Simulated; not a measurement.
Results of a calculation; reference values are marked as such.
Fm I, configuration [Rn] 5f12 7s2.

Code: a radial shooting solver on a logarithmic mesh with Libxc functionals. Model: Dirac Kohn-Sham, PBE, spin-unpolarised, spherical densities, point nucleus; open shells fill j = l - 1/2 first.

Energy parts (eV):
| part | energy |
|---|---|
| total | -950310.11 |
| kinetic | 1232640.75 |
| electron-nucleus | -2517727.04 |
| Hartree | 350059.19 |
| exchange-correlation | -15283.01 |

Orbitals (lengths in bohr, moments of r in powers of bohr; r(max) is where P^2 peaks):
| orbital | occ. | eigenvalue (eV) | <r^2> | r(max) | <r> |
|---|---|---|---|---|---|
| 1s1/2 | 2 | -142566.9 | 0.0002039 | 0.006885 | 0.01196 |
| 2s1/2 | 2 | -27504.94 | 0.002964 | 0.04243 | 0.04936 |
| 2p1/2 | 2 | -26573.01 | 0.002003 | 0.02950 | 0.03949 |
| 2p3/2 | 4 | -20716.60 | 0.003160 | 0.03955 | 0.05089 |
| 3s1/2 | 2 | -7119.556 | 0.01928 | 0.1205 | 0.1292 |
| 3p1/2 | 2 | -6699.459 | 0.01718 | 0.1110 | 0.1208 |
| 3p3/2 | 4 | -5320.447 | 0.02321 | 0.1307 | 0.1412 |
| 3d3/2 | 4 | -4685.016 | 0.01723 | 0.09984 | 0.1211 |
| 3d5/2 | 6 | -4420.636 | 0.01880 | 0.1049 | 0.1270 |
| 4s1/2 | 2 | -1897.029 | 0.08791 | 0.2672 | 0.2788 |
| 4p1/2 | 2 | -1703.884 | 0.08686 | 0.2626 | 0.2759 |
| 4p3/2 | 4 | -1329.527 | 0.1126 | 0.2999 | 0.3148 |
| 4d3/2 | 4 | -1031.836 | 0.1096 | 0.2864 | 0.3084 |
| 4d5/2 | 6 | -965.5245 | 0.1174 | 0.2967 | 0.3195 |
| 4f5/2 | 6 | -573.2489 | 0.1062 | 0.2476 | 0.3022 |
| 4f7/2 | 8 | -554.8328 | 0.1098 | 0.2520 | 0.3075 |
| 5s1/2 | 2 | -434.5990 | 0.3595 | 0.5436 | 0.5668 |
| 5p1/2 | 2 | -355.2905 | 0.3836 | 0.5551 | 0.5842 |
| 5p3/2 | 4 | -258.4255 | 0.4980 | 0.6293 | 0.6659 |
| 5d3/2 | 4 | -144.2006 | 0.6026 | 0.6660 | 0.7283 |
| 5d5/2 | 6 | -129.9171 | 0.6499 | 0.6892 | 0.7562 |
| 5f5/2 | 6 | -5.8201 | 1.532 | 0.8179 | 1.105 |
| 5f7/2 | 6 | -3.8710 | 1.708 | 0.8358 | 1.157 |
| 6s1/2 | 2 | -59.6326 | 1.761 | 1.141 | 1.254 |
| 6p1/2 | 2 | -36.2679 | 2.223 | 1.238 | 1.403 |
| 6p3/2 | 4 | -21.6652 | 3.272 | 1.462 | 1.698 |
| 7s1/2 | 2 | -4.0633 | 16.92 | 3.198 | 3.849 |

The highest occupied level is 5f7/2 at -3.871 eV. The density falls to 0.001 e/bohr^3 at r = 5.01 bohr. For comparison, the ionisation energy in NIST's Atomic Spectra Database is 6.5 eV (semi-empirical). In exact Kohn-Sham theory the highest level is minus the ionisation energy, but local and semilocal functionals leave it too shallow, through self-interaction and a potential that decays too fast; potentials with the right tail come closer.

Beside tabulated values, note that spin-unpolarised runs miss the spin-polarisation part of the exchange energy of open shells.

The run behind this took 0.31 s of wall time on one thread (processor not recorded).
